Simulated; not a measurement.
Values are calculated unless marked as measured or tabulated.
The hassium ion Hs3+, configuration [Hg] 5f14 6p4 6d4 7s1 7d2 (not the ground configuration).

Code: a radial shooting solver on a logarithmic mesh with Libxc functionals. Model: Dirac Kohn-Sham, OLYP, spin-unpolarised, spherical densities, point nucleus; open shells fill j = l - 1/2 first.

Energy parts (hartree):
total: -42970.8737
kinetic: 60020.0340
electron-nucleus: -117644.4647
Hartree: 15319.1901
exchange-correlation: -665.6331

Orbitals (lengths in bohr, moments of r in powers of bohr; r(max) is where P^2 peaks):
orbital	occ.	eigenvalue (hartree)	<r^4>	r(max)	small-component weight
1s1/2	2	-6413.854	7.719e-08	0.005744	1.90e-01
2s1/2	2	-1282.206	9.520e-06	0.03695	4.63e-02
2p1/2	2	-1240.702	5.139e-06	0.02478	4.65e-02
2p3/2	4	-914.9452	0.00001385	0.03612	3.59e-02
3s1/2	2	-340.9890	0.0003421	0.1060	1.62e-02
3p1/2	2	-322.5589	0.0002816	0.09701	1.61e-02
3p3/2	4	-244.3911	0.0005759	0.1191	1.30e-02
3d3/2	4	-217.9890	0.0003492	0.09029	1.29e-02
3d5/2	6	-204.0792	0.0004204	0.09578	1.23e-02
4s1/2	2	-96.44701	0.006493	0.2348	6.24e-03
4p1/2	2	-87.86257	0.006372	0.2298	6.12e-03
4p3/2	4	-65.90847	0.01185	0.2706	4.91e-03
4d3/2	4	-53.21154	0.01139	0.2566	4.69e-03
4d5/2	6	-49.54603	0.01327	0.2673	4.43e-03
4f5/2	6	-32.82838	0.01125	0.2197	4.09e-03
4f7/2	8	-31.76603	0.01208	0.2242	3.98e-03
5s1/2	2	-25.26261	0.09758	0.4704	2.30e-03
5p1/2	2	-21.57816	0.1093	0.4772	2.18e-03
5p3/2	4	-15.48025	0.2044	0.5555	1.70e-03
5d3/2	4	-10.30257	0.2831	0.5781	1.46e-03
5d5/2	6	-9.42580	0.3345	0.6010	1.36e-03
6s1/2	2	-5.60958	1.832	0.9492	6.45e-04
6p1/2	2	-4.36220	2.525	1.006	5.55e-04
5f5/2	6	-3.43718	0.8784	0.6630	9.27e-04
5f7/2	8	-3.26873	0.9703	0.6765	8.89e-04
6p3/2	2	-3.15841	5.177	1.197	3.92e-04
6d3/2	4	-1.72536	13.35	1.429	2.50e-04
6d5/2	0	-1.61089	16.08	1.497	2.28e-04
7s1/2	1	-1.50828	41.74	2.049	1.51e-04
7p1/2	0	-1.17224	70.28	2.294	1.18e-04
7p3/2	0	-0.95353	135.1	2.755	8.57e-05
7d3/2	2	-0.60601	404.6	3.667	5.22e-05
7d5/2	0	-0.58569	457.8	3.782	5.00e-05
6f5/2	0	-0.55849	220.4	2.694	6.16e-05
6f7/2	0	-0.55149	233.9	2.763	5.98e-05

The highest occupied level is 7d3/2 at -16.490 eV. The configuration is held as typed, so some empty levels lie below it. Summed over all electrons, <r^2> = 80.63 bohr^2, which gives a Langevin (diamagnetic) susceptibility term of -63.9 x 10^-6 cm^3/mol. The density falls to 0.001 e/bohr^3 at r = 5.14 bohr.

The calculation behind this took 0.23 s on one thread (processor not recorded).
